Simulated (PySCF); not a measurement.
Gas-phase reaction: 5 GaH(CH₃)₂ + C₂HF₃ = 4 Ga(CH₃)₃ + GaF₃

Energies from PySCF, thermal terms from the rigid-rotor harmonic-oscillator model, ideal gas at 1 bar. † marks an energy on the PBE0/def2-TZVP geometry and frequencies; other levels use their own. MP2 and CCSD(T) freeze the core. 6-31G* has spherical d functions here. All species are closed-shell singlets. B3LYP is the form with VWN-RPA correlation. Ga: all electrons, no relativistic terms. Methyl groups turn as free rotors in GaH(CH₃)₂, Ga(CH₃)₃. GaH(CH₃)₂: computed as isolated molecules; such fragments, hydroxides, amides, oligomers or adducts are transient or little studied in the gas. MP2 isn't extrapolated to the basis-set limit; its ΔH°(298 K) is -652.9 kJ in def2-SVP and -686.9 kJ in def2-TZVPP. CCSD(T) isn't extrapolated to the basis-set limit. The harmonic model lacks anharmonicity and excited electronic states, which grow with temperature; levels with a mode under 35 cm⁻¹ are left out.

```json
[
 {"level": "B3LYP/6-31G*", "ΔE electronic, kJ": "-598", "ΔH°(298 K), kJ": "-555", "ΔS°(298 K), J/K": "-175", "ΔG°(2000 K), kJ": "-199"},
 {"level": "B3LYP/def2-TZVP†", "ΔE electronic, kJ": "-617", "ΔH°(298 K), kJ": "-577", "ΔS°(298 K), J/K": "-173", "ΔG°(2000 K), kJ": "-229"},
 {"level": "CCSD(T)/def2-SVP†", "ΔE electronic, kJ": "-645", "ΔH°(298 K), kJ": "-605", "ΔS°(298 K), J/K": "-173", "ΔG°(2000 K), kJ": "-258"},
 {"level": "HF/6-31G*", "ΔE electronic, kJ": "-612", "ΔH°(298 K), kJ": "-569", "ΔS°(298 K), J/K": "-176", "ΔG°(2000 K), kJ": "-214"},
 {"level": "M06-2X/def2-TZVP†", "ΔE electronic, kJ": "-689", "ΔH°(298 K), kJ": "-649", "ΔS°(298 K), J/K": "-173", "ΔG°(2000 K), kJ": "-301"},
 {"level": "MP2/def2-TZVPP†", "ΔE electronic, kJ": "-727", "ΔH°(298 K), kJ": "-687", "ΔS°(298 K), J/K": "-173", "ΔG°(2000 K), kJ": "-339"},
 {"level": "PBE0/def2-QZVP†", "ΔE electronic, kJ": "-638", "ΔH°(298 K), kJ": "-598", "ΔS°(298 K), J/K": "-173", "ΔG°(2000 K), kJ": "-250"},
 {"level": "PBE0/def2-SVP†", "ΔE electronic, kJ": "-598", "ΔH°(298 K), kJ": "-558", "ΔS°(298 K), J/K": "-173", "ΔG°(2000 K), kJ": "-210"},
 {"level": "LDA/def2-TZVP†", "ΔE electronic, kJ": "-605", "ΔH°(298 K), kJ": "-565", "ΔS°(298 K), J/K": "-173", "ΔG°(2000 K), kJ": "-217"}
]
```
ΔH° is lowest at MP2/def2-TZVPP† and highest at B3LYP/6-31G*. No reference value is set beside these.
